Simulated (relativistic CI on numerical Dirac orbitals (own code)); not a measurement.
**Inner-shell lines of Md⁹⁰⁺**

Method of calculation: Dirac-Coulomb-Breit CI, KLI orbitals optimised for each configuration, QED by a radiative potential, unscaled Slater integrals (own radial code, finite nucleus).

Configuration list (outside the closed core 1s2 2p6): 2s²3s, 2s3s3p, 2s3s4p, 2s²3p, 2s3p4p, 2s3p². Levels of other configurations are missing.

The table holds the strongest lines. The upper levels have an inner-shell vacancy. Auger decay, open to those above the ionisation limit, is not computed, and radiative decays to configurations outside the model are missing too. Absolute energies can be off by a few tenths of a per cent, so close lines can change order. LS names give the leading component, which can be well under half, for lower levels too. Brackets number the levels in order of energy.

| λ (Å) | Upper | Lower | A (s⁻¹) | gA (s⁻¹) |
| --- | --- | --- | --- | --- |
| 0.549921 | 2s3s3p ⁴P°1/2 [4] | 2s²3s ²S1/2 [1] | 7.30e+14 | 1.46e+15 |
| 0.549441 | 2s3s3p ⁴P°3/2 [5] | 2s²3s ²S1/2 [1] | 1.84e+15 | 7.37e+15 |
| 0.549274 | 2s3p² ⁴P3/2 [12] | 2s²3p ²P°3/2 [3] | 1.09e+15 | 4.36e+15 |
| 0.549125 | 2s3p² ⁴P1/2 [7] | 2s²3p ²P°1/2 [2] | 2.92e+15 | 5.84e+15 |
| 0.549046 | 2s3p² ²P1/2 [13] | 2s²3p ²P°3/2 [3] | 1.95e+15 | 3.90e+15 |
| 0.548993 | 2s3p² ²D5/2 [14] | 2s²3p ²P°3/2 [3] | 1.92e+15 | 1.15e+16 |
| 0.548705 | 2s3p² ²D3/2 [15] | 2s²3p ²P°3/2 [3] | 8.66e+14 | 3.46e+15 |
| 0.547969 | 2s3s3p ²P°1/2 [6] | 2s²3s ²S1/2 [1] | 1.30e+15 | 2.60e+15 |
| 0.509675 | 2s3p² ²P1/2 [13] | 2s²3p ²P°1/2 [2] | 1.53e+15 | 3.06e+15 |
| 0.509552 | 2s3s3p ²P°3/2 [9] | 2s²3s ²S1/2 [1] | 1.40e+15 | 5.60e+15 |
| 0.509381 | 2s3p² ²D3/2 [15] | 2s²3p ²P°1/2 [2] | 1.46e+15 | 5.85e+15 |
| 0.509354 | 2s3p² ⁴P5/2 [16] | 2s²3p ²P°3/2 [3] | 3.91e+14 | 2.35e+15 |
| 0.509071 | 2s3p² ²P3/2 [17] | 2s²3p ²P°3/2 [3] | 2.27e+15 | 9.08e+15 |
| 0.508819 | 2s3s3p ²P°1/2 [10] | 2s²3s ²S1/2 [1] | 1.37e+15 | 2.74e+15 |
| 0.508558 | 2s3p² ²S1/2 [18] | 2s²3p ²P°3/2 [3] | 1.15e+15 | 2.29e+15 |
| 0.508185 | 2s3s3p ²P°3/2 [11] | 2s²3s ²S1/2 [1] | 1.18e+14 | 4.73e+14 |
| 0.419018 | 2s3p4p ⁴D3/2 [22] | 2s²3p ²P°1/2 [2] | 6.96e+14 | 2.78e+15 |
| 0.418663 | 2s3s4p ⁴P°1/2 [19] | 2s²3s ²S1/2 [1] | 1.99e+14 | 3.98e+14 |
| 0.418657 | 2s3s4p ⁴P°3/2 [20] | 2s²3s ²S1/2 [1] | 7.47e+14 | 2.99e+15 |
| 0.418552 | 2s3p4p ⁴P1/2 [24] | 2s²3p ²P°1/2 [2] | 5.86e+14 | 1.17e+15 |
| 0.41848 | 2s3p4p ⁴P3/2 [33] | 2s²3p ²P°3/2 [3] | 3.38e+14 | 1.35e+15 |
| 0.418465 | 2s3p4p ²D5/2 [34] | 2s²3p ²P°3/2 [3] | 7.23e+14 | 4.34e+15 |
| 0.418338 | 2s3p4p ²P1/2 [35] | 2s²3p ²P°3/2 [3] | 7.27e+14 | 1.45e+15 |
| 0.418305 | 2s3p4p ²D3/2 [36] | 2s²3p ²P°3/2 [3] | 4.04e+14 | 1.62e+15 |
| 0.417766 | 2s3s4p ²P°1/2 [21] | 2s²3s ²S1/2 [1] | 5.65e+14 | 1.13e+15 |
| 0.4089 | 2s3p4p ²P1/2 [31] | 2s²3p ²P°1/2 [2] | 7.37e+14 | 1.47e+15 |
| 0.408859 | 2s3p4p ²D3/2 [32] | 2s²3p ²P°1/2 [2] | 6.64e+14 | 2.66e+15 |
| 0.408727 | 2s3s4p ²P°3/2 [26] | 2s²3s ²S1/2 [1] | 4.89e+14 | 1.96e+15 |
| 0.408679 | 2s3p4p ²P3/2 [38] | 2s²3p ²P°3/2 [3] | 2.61e+14 | 1.05e+15 |
| 0.408676 | 2s3s4p ²P°1/2 [27] | 2s²3s ²S1/2 [1] | 7.41e+14 | 1.48e+15 |
| 0.408605 | 2s3p4p ²P1/2 [39] | 2s²3p ²P°3/2 [3] | 5.36e+14 | 1.07e+15 |
| 0.408567 | 2s3p4p ²D5/2 [40] | 2s²3p ²P°3/2 [3] | 7.22e+14 | 4.33e+15 |
| 0.408336 | 2s3p4p ²P3/2 [42] | 2s²3p ²P°3/2 [3] | 4.75e+14 | 1.90e+15 |
| 0.408144 | 2s3p4p ²S1/2 [43] | 2s²3p ²P°3/2 [3] | 2.11e+14 | 4.21e+14 |
| 0.407909 | 2s3s4p ²P°3/2 [28] | 2s²3s ²S1/2 [1] | 2.62e+14 | 1.05e+15 |

The calculation behind this needed 0.36 s of wall time on one thread (processor not recorded).
